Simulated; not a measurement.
All-electron atom: Hs2+ in [Rn] 5f14 6d5 7s1 (the NIST ground configuration).

Method: scalar-relativistic Kohn-Sham, PBE, spin-polarised, spherical densities, point nucleus; open shells are filled with parallel spins first (spin-orbit coupling, left out, can overturn this in heavy ions); computed with a radial shooting solver on a logarithmic mesh with Libxc functionals.

Energy parts (hartree):
total: -42624.0945
kinetic: 55472.8366
electron-nucleus: -112727.0343
Hartree: 15267.4674
exchange-correlation: -637.3642

Orbitals (lengths in bohr, moments of r in powers of bohr; <r^-3> diverges for s and p1/2; r(max) is where P^2 peaks):
orbital	occ.	eigenvalue (hartree)	<r^-3>	r(max)	<r^2>
1s up	1	-6437.779	-	0.005744	0.0001580
1s down	1	-6437.778	-	0.005744	0.0001580
2s up	1	-1288.031	-	0.03662	0.002312
2s down	1	-1288.026	-	0.03662	0.002312
2p up	3	-986.4116	97690	0.03347	0.002341
2p down	3	-986.4065	97690	0.03347	0.002341
3s up	1	-341.8038	-	0.1055	0.01500
3s down	1	-341.8018	-	0.1055	0.01500
3p up	3	-261.0308	25310	0.1133	0.01764
3p down	3	-261.0288	25310	0.1133	0.01764
3d up	5	-209.3540	2337	0.09361	0.01498
3d down	5	-209.3502	2337	0.09361	0.01498
4s up	1	-95.89627	-	0.2340	0.06728
4s down	1	-95.89159	-	0.2340	0.06728
4p up	3	-69.78370	7223	0.2598	0.08398
4p down	3	-69.77946	7223	0.2598	0.08398
4d up	5	-50.09755	625.4	0.2624	0.09057
4d down	5	-50.09249	625.4	0.2624	0.09056
4f up	7	-31.25867	146.3	0.2220	0.08289
4f down	7	-31.25386	146.3	0.2220	0.08288
5s up	1	-24.30829	-	0.4692	0.2640
5s down	1	-24.29723	-	0.4692	0.2641
5p up	3	-15.74677	1996	0.5347	0.3521
5p down	3	-15.73716	1995	0.5348	0.3521
5d up	5	-8.72229	149.8	0.5904	0.4600
5d down	5	-8.71262	149.9	0.5904	0.4593
6s up	1	-4.60293	-	0.9508	1.169
6s down	1	-4.55441	-	0.9478	1.151
6p up	3	-2.46882	350.7	1.164	1.878
6p down	3	-2.37170	365.7	1.154	1.831
5f up	7	-2.28786	23.25	0.6699	0.7607
5f down	7	-2.26419	23.53	0.6693	0.7449
7s up	1	-0.92378	-	2.206	6.693
6d up	5	-0.89469	14.23	1.569	4.046
7s down	0	-0.78717	-	2.229	6.941
6d down	0	-0.75367	14.75	1.543	4.078
7p up	0	-0.53770	46.27	2.960	12.38

The highest occupied level is 6d up at -24.346 eV. The density falls to 0.001 e/bohr^3 at r = 3.94 bohr. Spin moment in Bohr magnetons: 6. For comparison, the ionisation energy in NIST's Atomic Spectra Database is 29.3 eV (semi-empirical). In exact Kohn-Sham theory the highest level is minus the ionisation energy, but local and semilocal functionals leave it too shallow, through self-interaction and a potential that decays too fast; potentials with the right tail come closer.

The calculation behind this needed 0.63 s of wall time on one thread (processor not recorded).
